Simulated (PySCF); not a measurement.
Species: sodium bromide, NaBr.
SMILES with atom numbers: `[Na:1][Br:2]`

Computed with PySCF at PBE0/pcSseg-1 and CAM-B3LYP/def2-SVPD, non-relativistic, on one gas-phase PBE0-D3(BJ)/def2-SVP geometry that isn't relaxed in the solvent. The solvent is an IEF-PCM continuum (cavity from Bondi-type radii × 1.2). The model holds no explicit solvent molecules, cavitation or dispersion. Spin–orbit coupling is left out although an atom past zinc is present.

Gas phase at PBE0/pcSseg-1: HOMO -5.99 eV, LUMO -1.71 eV, dipole 8.91 D.

Problem. What does the continuum do to the energy, the frontier levels and the dipole at PBE0/pcSseg-1 in acetone and water?

Solution. 
```csv
solvent,ε,E(solvent) − E(gas) (kcal/mol),polarisation term (kcal/mol),distortion of the solute (kcal/mol),HOMO (eV),LUMO (eV),dipole (D)
acetone,20.49,-17.61,-19.92,2.31,-7.04,-0.80,10.25
water,78.36,-18.59,-21.12,2.53,-7.10,-0.76,10.31
```

The first energy column is the sum of the next two and covers electrostatics alone. From acetone to water the lowering changes by a factor 1.06, Onsager's factor (ε − 1)/(2ε + 1) by 1.06 and ε itself by 3.8.

Problem. Which radius a makes the point-dipole formula ΔE = −[(ε − 1)/(2ε + 1)]·μ²/a³ give the value in water, with the gas-phase dipole?

Solution. μ = 3.506 au and |ΔE| = 0.02962 Eh give a = 3.11 Å; the farthest nucleus lies 1.25 Å from the centroid of the nuclei. The formula assumes a rigid point dipole at the centre of a sphere.

Problem. Which Mulliken charges (PBE0/pcSseg-1) respond most in acetone (means over atoms taken as equivalent)?

Solution. 
| atoms | environment | gas (e) | solvent (e) | change |
| --- | --- | --- | --- | --- |
| Na1 | sodium bonded to Br | +0.716 | +0.830 | +0.114 |
| Br2 | bromine bonded to Na | -0.716 | -0.830 | -0.114 |

Problem. Which Mayer bond orders change most in acetone?

Solution. 
```json
{"bond": "Na1–Br2", "length (Å)": "2.507", "gas": "0.530", "solvent": "0.327", "change": "-0.203"}
```

Problem. How do the nuclear quadrupole coupling constants eQVzz/h respond in acetone?

Solution. 
```csv
nucleus,Q (barn),gas (MHz),solvent (MHz),η gas,η solvent
23Na at Na1,0.104,-4.76,-5.18,0.00,0.00
79Br at Br2,0.313,102.54,58.18,0.00,0.00
```

Gas phase at CAM-B3LYP/def2-SVPD: HOMO -7.57 eV, LUMO -1.31 eV, dipole 9.08 D.

Problem. What does the continuum do to the energy, the frontier levels and the dipole at CAM-B3LYP/def2-SVPD in acetone and water?

Solution. 
```tsv
solvent	ε	E(solvent) − E(gas) (kcal/mol)	polarisation term (kcal/mol)	distortion of the solute (kcal/mol)	HOMO (eV)	LUMO (eV)	dipole (D)
acetone	20.49	-17.16	-19.42	2.26	-8.61	-0.38	10.45
water	78.36	-18.11	-20.61	2.50	-8.67	-0.34	10.51
```

Problem. How does the static polarisability (CAM-B3LYP/def2-SVPD, frozen core, with the continuum's full static response) change?

Solution. 
```csv
medium,isotropic (au),principal values (au),⟨r²⟩ of the electrons (bohr²)
gas,40.7,"37.5, 37.5, 47.1",233.3
acetone,46.9,"46.8, 46.8, 47.0",233.2
water,47.5,"47.2, 47.7, 47.7",233.2
```

The isotropic value in water is 1.17 times the gas-phase one; no cavity-field correction is applied. ⟨r²⟩ is taken about the centre of nuclear charge.

Wall-clock times with 2 atoms in the input: TDDFT CAM-B3LYP/def2-SVPD (3 runs), 1.3 to 4.7 s each; PBE0/pcSseg-1 NMR shielding (3 runs), 0.94 to 1.8 s each. They ran on one thread of Intel Xeon Platinum 8581C (where recorded). This isn't a like-for-like benchmark. Some hosts were shared with other jobs.
